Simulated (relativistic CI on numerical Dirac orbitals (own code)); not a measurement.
Line list: Electric-dipole lines, Sg103+

Computed by Dirac-Coulomb-Breit CI, orbitals from a KLI potential per configuration, a model potential for QED, unscaled Slater integrals (own radial code, finite nucleus).

Configuration list (outside the closed core 1s2): 2s, 2p, 3s, 3p, 3d, 4s, 4p, 4d, 4f, 5s, 5p, 5d, 5f, 5g, 6s, 6p, 6d. Levels of other configurations are missing.

```csv
λ vac (nm),Lower,Upper,A (s⁻¹),E lower (eV),E upper (eV)
0.03332,2p ²P°1/2 [2],4d ²D3/2 [12],3.05e+15,332.7,37546.2
0.04135,2s ²S1/2 [1],3p ²P°3/2 [6],1.48e+15,0.0,29982.5
0.04181,2p ²P°1/2 [2],3d ²D3/2 [7],7.93e+15,332.7,29989.2
0.04300,2p ²P°3/2 [3],4d ²D5/2 [14],2.42e+15,8960.2,37794.9
0.04525,2s ²S1/2 [1],3p ²P°1/2 [5],4.42e+15,0.0,27400.7
0.05737,2p ²P°3/2 [3],3d ²D5/2 [8],7.37e+15,8960.2,30571.6
0.05896,2p ²P°3/2 [3],3d ²D3/2 [7],1.21e+15,8960.2,29989.2
0.06752,2p ²P°3/2 [3],3s ²S1/2 [4],1.74e+15,8960.2,27322.0
0.11075,3p ²P°3/2 [6],5d ²D5/2 [21],4.08e+14,29982.5,41177.0
0.11082,3d ²D3/2 [7],5f ²F°5/2 [20],5.59e+14,29989.2,41176.8
0.11625,3d ²D5/2 [8],5f ²F°7/2 [23],5.33e+14,30571.6,41236.6
0.12221,3p ²P°1/2 [5],4d ²D3/2 [12],5.24e+14,27400.7,37546.2
0.13549,3s ²S1/2 [4],4p ²P°1/2 [10],5.56e+14,27322.0,36473.1
0.13837,2s ²S1/2 [1],2p ²P°3/2 [3],4.67e+14,0.0,8960.2
0.15870,3p ²P°3/2 [6],4d ²D5/2 [14],8.04e+14,29982.5,37794.9
0.15885,3d ²D3/2 [7],4f ²F°5/2 [13],1.61e+15,29989.2,37794.4
0.16392,3p ²P°3/2 [6],4d ²D3/2 [12],1.50e+14,29982.5,37546.2
0.16894,3d ²D5/2 [8],4f ²F°7/2 [15],1.60e+15,30571.6,37910.4
0.19191,3p ²P°3/2 [6],4s ²S1/2 [9],4.63e+14,29982.5,36443.2
0.22638,4p ²P°3/2 [11],6d ²D5/2 [29],1.00e+14,37543.0,43019.7
0.27092,4p ²P°1/2 [10],5d ²D3/2 [19],7.69e+13,36473.1,41049.5
0.30490,4s ²S1/2 [9],5p ²P°1/2 [17],1.23e+14,36443.2,40509.6
0.34118,4p ²P°3/2 [11],5d ²D5/2 [21],1.63e+14,37543.0,41177.0
0.34150,4d ²D3/2 [12],5f ²F°5/2 [20],2.87e+14,37546.2,41176.8
0.36021,4f ²F°5/2 [13],5g ²G7/2 [22],4.95e+14,37794.4,41236.4
0.36025,4d ²D5/2 [14],5f ²F°7/2 [23],3.02e+14,37794.9,41236.6
0.36889,4f ²F°7/2 [15],5g ²G9/2 [24],4.96e+14,37910.4,41271.3
0.41838,4d ²D3/2 [12],5p ²P°1/2 [17],8.10e+13,37546.2,40509.6
0.41997,4p ²P°3/2 [11],5s ²S1/2 [16],1.51e+14,37543.0,40495.2
0.46601,3s ²S1/2 [4],3p ²P°3/2 [6],7.64e+13,27322.0,29982.5
0.47899,3p ²P°1/2 [5],3d ²D3/2 [7],4.96e+13,27400.7,29989.2
0.62875,5p ²P°3/2 [18],6d ²D5/2 [29],4.74e+13,41047.8,43019.7
0.78047,5d ²D3/2 [19],6p ²P°1/2 [26],3.75e+13,41049.5,42638.1
0.78358,5p ²P°3/2 [18],6s ²S1/2 [25],5.91e+13,41047.8,42630.1
1.1274,4s ²S1/2 [9],4p ²P°3/2 [11],1.86e+13,36443.2,37543.0
1.1554,4p ²P°1/2 [10],4d ²D3/2 [12],1.51e+13,36473.1,37546.2
2.1050,3p ²P°3/2 [6],3d ²D5/2 [8],7.63e+11,29982.5,30571.6
2.2438,5s ²S1/2 [16],5p ²P°3/2 [18],6.01e+12,40495.2,41047.8
2.2965,5p ²P°1/2 [17],5d ²D3/2 [19],5.29e+12,40509.6,41049.5
3.9368,6s ²S1/2 [25],6p ²P°3/2 [27],2.37e+12,42630.1,42945.0
4.0264,6p ²P°1/2 [26],6d ²D3/2 [28],2.16e+12,42638.1,42946.0
4.9213,4p ²P°3/2 [11],4d ²D5/2 [14],2.56e+11,37543.0,37794.9
9.5929,5p ²P°3/2 [18],5d ²D5/2 [21],9.52e+10,41047.8,41177.0
9.7421,5d ²D3/2 [19],5f ²F°5/2 [20],7.04e+10,41049.5,41176.8
16.598,6p ²P°3/2 [27],6d ²D5/2 [29],4.05e+10,42945.0,43019.7
```

Terms are leading LS components. Brackets give the number of a level in order of energy, since labels repeat. The list gives strong lines, with weight on those to low levels, without lines whose two gauges differ by over a factor of 2.5. Levels whose partners in the same complex of configurations lie outside the list can be far off, and so can their lines. Rates are taken at the computed energies, electric ones in the length gauge.

At this charge energies of transitions that change n are usually good to better than 1 %, and those within a shell (Δn = 0) to a few per cent.

Cost: the calculation behind this needed 1.2 s (wall time) on one thread (processor not recorded).
